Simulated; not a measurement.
Ideal-gas functions of Cl₂F₂H₂OSi₂, SMILES `F[Si](F)(Cl)O[SiH2]Cl` at 500 K and 1 bar, from a frequency run at PBE0-D4/def2-TZVP.

Molar mass 183.09 g/mol, point group C1 (symmetry number 1), electronic degeneracy 1, moments of inertia 268.314, 685.254, 751.384 u Å². Harmonic wavenumbers (cm⁻¹, unscaled): 15, 26, 45, 182, 222, 250, 304, 345, 376, 524, 562, 634, 705, 739, 898, 925, 966, 998, 1165, 2273, 2288.

Use S(trans) = R[1.5 ln M + 2.5 ln T − 1.1517]; rotational temperatures θ = 24.2544 K / I; S(rot) = R[ln(√π/σ · √(T³/θAθBθC)) + 1.5]; for each mode x = 1.438777 ν̃/T, S = R[x/(eˣ − 1) − ln(1 − e⁻ˣ)] and H = RT x/(eˣ − 1); 1 cm⁻¹ = 0.0119627 kJ/mol; R = 8.31446 J/(mol·K).

By hand: the entropy, in J/(mol·K).

Translation 184.6. Rotation: θ = 0.0904, 0.0354, 0.0323 K, giving 132.9. Vibration, mode by mode: 34.45, 29.87, 25.32, 13.79, 12.18, 11.23, 9.69, 8.71, 8.05, 5.65, 5.17, 4.38, 3.73, 3.45, 2.41, 2.26, 2.06, 1.92, 1.31, 0.09, 0.09, in all 185.8. Electronic 0.0. Sum 503.3 J/(mol·K).

By hand: H − E and G − E in kJ/mol, counted from the electronic energy.

Zero-point energy ½ × 14442 × 0.0119627 = 86.4; thermal vibration 39.4; translation, rotation and pV give 4 RT = 16.6. H − E = 142.4 kJ/mol, and G − E = 142.4 − 500 × 503.3/1000 = -109.2 kJ/mol.

Vibration gives 37 % of the entropy, 89.6 J/(mol·K) of it from the modes under 150 cm⁻¹: soft modes count most, and the harmonic formula is weakest for them. The sum counts one conformer and one mirror image; others add a mixing term.

Wall times of runs on this molecule (9 atoms): PBE0-D4/def2-TZVP vibrational analysis, 37 s; PBE0-D4/def2-TZVP relaxation, 67 s. They ran on one NVIDIA H100 GPU, with 3 threads (processor not recorded). Some GPUs were shared with other jobs. The program was a development build.
